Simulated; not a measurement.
Task: At9+, 76 electrons, occupied as [Xe] 4f14 5d8. Calculated with a radial shooting solver on a logarithmic mesh with Libxc functionals: scalar-relativistic Kohn-Sham, PBE, spin-polarised, spherical densities, finite nucleus; open shells are filled with parallel spins first (spin-orbit coupling, left out, can overturn this in heavy ions); Fermi nuclear charge, rms radius 5.5391 fm. Some entries of the table are withheld. Estimate them.

orbital  occ.  eigenvalue (hartree)  r(max) (bohr)  <r^2> (bohr^2)
1s up       1             -3527.666       0.009303       0.0003253
1s down     1             -3527.666       0.009303       0.0003253
2s up       1             -643.6545        0.05433        0.004911
2s down     1             -643.6433        0.05433        0.004911
2p up       3             -548.4102        0.04555        0.004236
2p down     3             -548.4009        0.04555        0.004236
3s up       1             -160.7610         0.1533         0.03151
3s down     1             -160.7563         0.1533         0.03151
3p up       3             -133.7233         0.1542         0.03293
3p down     3             -133.7182         0.1542         0.03293
3d up       5             -107.3504         0.1257         0.02731
3d down     5             -107.3420         0.1257         0.02731
4s up       1             -41.59036         0.3434          0.1488
4s down     1             -41.57981         0.3434          0.1488
4p up       3             -32.72627         0.3635          0.1711
4p down     3             -32.71648         0.3635          0.1711
4d up       5             -22.83961         0.3682          0.1899
4d down     5             -22.82814         0.3682          0.1898
4f up       7                   (1)         0.3272          0.2055
4f down     7                   (2)         0.3272          0.2050
5s up       1             -11.62396         0.7339          0.6817
5s down     1             -11.56512         0.7327          0.6796
5p up       3                   (3)         0.8140          0.8608
5p down     3                   (4)         0.8126          0.8592
5d up       5              -6.03597         0.9398           1.224
5d down     3              -5.96356         0.9387           1.228

Result: 
(1) 4f up eigenvalue (hartree): -12.02289
(2) 4f down eigenvalue (hartree): -12.00916
(3) 5p up eigenvalue (hartree): -9.01606
(4) 5p down eigenvalue (hartree): -8.94762

Timing: the calculation behind this needed 0.35 s of wall time on one thread (processor not recorded).
